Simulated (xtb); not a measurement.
xtb input (GFN2-xTB):

```bash
xtb mol.xyz --gfn 2 --sp --chrg 1 --uhf 0
```
mol.xyz:
```
2

Mg    -0.00000000    -0.00000000    -2.12540836
I      0.00000000     0.00000000     0.48122453
```

Output:

```
           -------------------------------------------------
          |                Calculation Setup                |
           -------------------------------------------------

           -------------------------------------------------
          |                 G F N 2 - x T B                 |
           -------------------------------------------------

        Reference                      10.1021/acs.jctc.8b01176
      * Hamiltonian:
        H0-scaling (s, p, d)           1.850000    2.230000    2.230000
        zeta-weighting                 0.500000
      * Dispersion:
        s8                             2.700000
        a1                             0.520000
        a2                             5.000000
        s9                             5.000000
      * Repulsion:
        kExp                           1.500000    1.000000
        rExp                           1.000000
      * Coulomb:
        alpha                          2.000000
        third order                    shell-resolved
        anisotropic                    true
        a3                             3.000000
        a5                             4.000000
        cn-shift                       1.200000
        cn-exp                         4.000000
        max-rad                        5.000000

          ...................................................
          :                      SETUP                      :
          :.................................................:
          :  # basis functions                  20          :
          :  # atomic orbitals                  18          :
          :  # shells                            6          :
          :  # electrons                         8          :
          :  max. iterations                   250          :
          :  Hamiltonian                  GFN2-xTB          :
          :  restarted?                      false          :
          :  GBSA solvation                  false          :
          :  PC potential                    false          :
          :  electronic temp.          300.0000000     K    :
          :  accuracy                    1.0000000          :
          :  -> integral cutoff          0.2500000E+02      :
          :  -> integral neglect         0.1000000E-07      :
          :  -> SCF convergence          0.1000000E-05 Eh   :
          :  -> wf. convergence          0.1000000E-03 e    :
          :  Broyden damping             0.4000000          :
          :  net charge                          1          :
          :  unpaired electrons                  0          :
          ...................................................

 iter      E             dE          RMSdq      gap      omega  full diag
   1     -0.3923899 -0.392390E+00  0.434E+01    1.68       0.0  T
   2     -2.6135678 -0.222118E+01  0.599E+01   10.90       1.0  T
   3     -2.9240001 -0.310432E+00  0.304E+01    9.87       1.0  T
   4     -3.8946285 -0.970628E+00  0.220E+01    1.92       1.0  T
   5     -3.8493469  0.452817E-01  0.192E+01    2.20       1.0  T
   6     -3.2336087  0.615738E+00  0.237E+01    6.52       1.0  T
   7     -3.4360428 -0.202434E+00  0.229E+01    4.77       1.0  T
   8     -3.6056437 -0.169601E+00  0.185E+01    3.61       1.0  T
   9     -3.6498936 -0.442499E-01  0.170E+01    3.36       1.0  T
  10     -3.8898855 -0.239992E+00  0.684E+00    2.14       1.0  T
  11     -3.8746469  0.152387E-01  0.116E+01    1.38       1.0  T
  12     -3.8595289  0.151180E-01  0.122E+01    1.33       1.0  T
  13     -3.8742791 -0.147501E-01  0.103E+01    1.35       1.0  T
  14     -3.9240240 -0.497449E-01  0.199E+00    1.61       1.0  T
  15     -3.9256331 -0.160914E-02  0.412E-01    1.70       1.0  T
  16     -3.9257572 -0.124085E-03  0.266E-01    1.67       1.0  T
  17     -3.9257660 -0.877014E-05  0.954E-02    1.68       1.0  T
  18     -3.9257668 -0.847721E-06  0.437E-02    1.68       1.6  T
  19     -3.9257672 -0.397422E-06  0.458E-03    1.68      15.4  T
  20     -3.9257673 -0.414960E-07  0.926E-04    1.68      76.4  T
  21     -3.9257673 -0.323946E-09  0.124E-03    1.68      57.1  T
  22     -3.9257673  0.177937E-09  0.155E-03    1.68      45.7  T
  23     -3.9257673 -0.143660E-08  0.164E-04    1.68     431.8  T

   *** convergence criteria satisfied after 23 iterations ***

         #    Occupation            Energy/Eh            Energy/eV
      -------------------------------------------------------------
         1        2.0000           -1.0083080             -27.4375
         2        2.0000           -0.7314952             -19.9050
         3        2.0000           -0.6844380             -18.6245
         4        2.0000           -0.6844380             -18.6245 (HOMO)
         5                         -0.6226366             -16.9428 (LUMO)
         6                         -0.3615880              -9.8393
         7                         -0.3615880              -9.8393
         8                         -0.2868169              -7.8047
         9                         -0.2868169              -7.8047
       ...                                ...                  ...
        18                          0.8811298              23.9768
      -------------------------------------------------------------
                  HL-Gap            0.0618014 Eh            1.6817 eV
             Fermi-level           -0.6532180 Eh          -17.7750 eV

 SCC (total)                   0 d,  0 h,  0 min,  0.003 sec
 SCC setup                      ...        0 min,  0.000 sec (  1.821%)
 Dispersion                     ...        0 min,  0.000 sec (  0.802%)
 classical contributions        ...        0 min,  0.000 sec (  0.306%)
 integral evaluation            ...        0 min,  0.000 sec ( 12.505%)
 iterations                     ...        0 min,  0.002 sec ( 68.909%)
 molecular gradient             ...        0 min,  0.000 sec ( 13.599%)
 printout                       ...        0 min,  0.000 sec (  1.796%)

         :::::::::::::::::::::::::::::::::::::::::::::::::::::
         ::                     SUMMARY                     ::
         :::::::::::::::::::::::::::::::::::::::::::::::::::::
         :: total energy              -3.919787627347 Eh    ::
         :: gradient norm              0.030745750877 Eh/a0 ::
         :: HOMO-LUMO gap              1.681701540213 eV    ::
         ::.................................................::
         :: SCC energy                -3.925767254441 Eh    ::
         :: -> isotropic ES            0.164252300906 Eh    ::
         :: -> anisotropic ES         -0.002456805908 Eh    ::
         :: -> anisotropic XC         -0.005469712421 Eh    ::
         :: -> dispersion             -0.001030626702 Eh    ::
         :: repulsion energy           0.005979627093 Eh    ::
         :: add. restraining           0.000000000000 Eh    ::
         :: total charge               1.000000000000 e     ::
         :::::::::::::::::::::::::::::::::::::::::::::::::::::

           -------------------------------------------------
          |                Property Printout                |
           -------------------------------------------------

    * Orbital Energies and Occupations

         #    Occupation            Energy/Eh            Energy/eV
      -------------------------------------------------------------
         1        2.0000           -1.0083080             -27.4375
         2        2.0000           -0.7314952             -19.9050
         3        2.0000           -0.6844380             -18.6245
         4        2.0000           -0.6844380             -18.6245 (HOMO)
         5                         -0.6226366             -16.9428 (LUMO)
         6                         -0.3615880              -9.8393
Note: The following floating-point exceptions are signalling: IEEE_UNDERFLOW_FLAG IEEE_DENORMAL
normal termination of xtb
         7                         -0.3615880              -9.8393
         8                         -0.2868169              -7.8047
         9                         -0.2868169              -7.8047
        10                         -0.2761945              -7.5156
        11                         -0.2708000              -7.3688
        12                         -0.2708000              -7.3688
        13                         -0.2567088              -6.9854
        14                         -0.2384564              -6.4887
        15                         -0.2384564              -6.4887
       ...                                ...                  ...
        18                          0.8811298              23.9768
      -------------------------------------------------------------
                  HL-Gap            0.0618014 Eh            1.6817 eV
             Fermi-level           -0.6532180 Eh          -17.7750 eV

     #   Z          covCN         q      C6AA      α(0)
     1  12 Mg       0.791     0.655   330.019    55.132
     2  53 I        0.791     0.345   347.258    32.170

 Mol. C6AA /au·bohr⁶  :       1257.880678
 Mol. C8AA /au·bohr⁸  :     114093.690049
 Mol. α(0) /au        :         87.302275

Wiberg/Mayer (AO) data.
largest (>0.10) Wiberg bond orders for each atom

 ---------------------------------------------------------------------------
     #   Z sym  total        # sym  WBO       # sym  WBO       # sym  WBO
 ---------------------------------------------------------------------------
     1  12 Mg   1.762 --     2 I    1.762
     2  53 I    1.762 --     1 Mg   1.762
 ---------------------------------------------------------------------------

Topologies differ in total number of bonds
Writing topology from bond orders to xtbtopo.mol

molecular dipole:
                 x           y           z       tot (Debye)
 q only:        0.000       0.000      -2.315
   full:        0.000       0.000      -4.490      11.414
molecular quadrupole (traceless):
                xx          xy          yy          xz          yz          zz
 q only:       -5.423       0.000      -5.423       0.000       0.000      10.846
  q+dip:       -9.901       0.000      -9.901       0.000      -0.000      19.802
   full:       -8.684       0.000      -8.684       0.000      -0.000      17.368

           -------------------------------------------------
          | TOTAL ENERGY               -3.919787627347 Eh   |
          | GRADIENT NORM               0.030745750877 Eh/α |
          | HOMO-LUMO GAP               1.681701540213 eV   |
           -------------------------------------------------

------------------------------------------------------------------------
------------------------------------------------------------------------
 total:
 SCF:
```

This state (charge 1, singlet) is run at the relaxed geometry of the species with charge 0 and multiplicity 2.
